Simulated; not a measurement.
Consider the ligand exchange at the Si–C bond: `[SiH3][CH2][GaH][SH]` + `[SiH3]C[SeH]` → `[SiH3]C[Se][SiH3]` + `[CH3][GaH][SH]`.

Program: an electronic-structure code. Geometries: PBE0-D4/def2-TZVP. ΔE: electronic, gas phase. CCSD(T)/CBS is the MP2 limit (def2-TZVPP, def2-QZVPP) plus CCSD(T) − MP2 in def2-TZVPP, frozen cores. For Ga, Se outer-core shells are correlated without core-valence functions, which leaves a few kJ/mol of doubt a bond. Scalar relativity is left out up to krypton. One conformer a species, not always the lowest.

```tsv
species	MP2/def2-QZVPP energy (Eh)
`[SiH3][CH2][GaH][SH]`	-2652.79631
`[SiH3]C[SeH]`	-2731.12451
`[SiH3]C[Se][SiH3]`	-3021.39655
`[CH3][GaH][SH]`	-2362.54381
```

Q: Work out ΔE.

A: ΔE = (-3021.39655) + (-2362.54381) − (-2652.79631) − (-2731.12451) = -0.01954 Eh = -12.3 kcal/mol. CCSD(T)/CBS gives -11.9 kcal/mol.

Largest T1 diagnostic among the species: 0.013.

Wall-clock times of runs on species here: PBE0-D4/def2-TZVP vibrational analysis (2 runs), 2 to 2.4 min each. They ran on 2 threads of Arm Neoverse V1 (where recorded). Some shared hosts; development build.
